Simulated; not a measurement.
Results of a calculation; reference values are marked as such.
Task: These are the eigenvalues of the occupied orbitals of an atom or ion with whole-number occupations (eV). Level of theory: Dirac Kohn-Sham, BLYP, spin-unpolarised, spherical densities, finite nucleus; Fermi nuclear charge, rms radius of each element as measured or else 0.836 A^(1/3) + 0.57 fm (a radial shooting solver on a logarithmic mesh with Libxc functionals).

| orbital | eigenvalue |
|---|---|
| 1s1/2 | -211005.9 |
| 2s1/2 | -43664.73 |
| 2p1/2 | -42739.31 |
| 2p3/2 | -29418.25 |
| 3s1/2 | -11812.73 |
| 3p1/2 | -11320.46 |
| 3p3/2 | -8079.255 |
| 3d3/2 | -7269.852 |
| 3d5/2 | -6743.264 |
| 4s1/2 | -3449.187 |
| 4p1/2 | -3198.831 |
| 4p3/2 | -2264.324 |
| 4d3/2 | -1867.286 |
| 4d5/2 | -1722.784 |
| 4f5/2 | -1203.228 |
| 4f7/2 | -1160.212 |
| 5s1/2 | -940.6639 |
| 5p1/2 | -825.1776 |
| 5p3/2 | -550.3855 |
| 5d3/2 | -380.2501 |
| 5d5/2 | -342.4302 |
| 6s1/2 | -199.4342 |
| 6p1/2 | -155.2288 |
| 5f5/2 | -139.3034 |
| 5f7/2 | -130.7652 |
| 6p3/2 | -92.1259 |
| 6d3/2 | -39.2188 |
| 6d5/2 | -33.4458 |
| 7s1/2 | -29.8373 |
| 7p1/2 | -18.7432 |
| 7p3/2 | -11.0263 |

Which element is it, and in what charge state? The configuration may be excited.

Result: Z = 116, livermorium, charge +1: Lv+ in [Rn] 5f14 6d(3/2: 4, 5/2: 5) 7s2 7p(1/2: 2, 3/2: 2). The list shows which subshells hold electrons but not how many an open one holds; the 1s level, -7754.3 hartree, gives Z - s = 124.5 by -(Z - s)^2/2, which with screening and relativity narrows Z to a few neighbours, and the depths of the outer levels then fix element, charge and occupations together.

The calculation behind this took 0.19 s of wall time on one thread (processor not recorded).
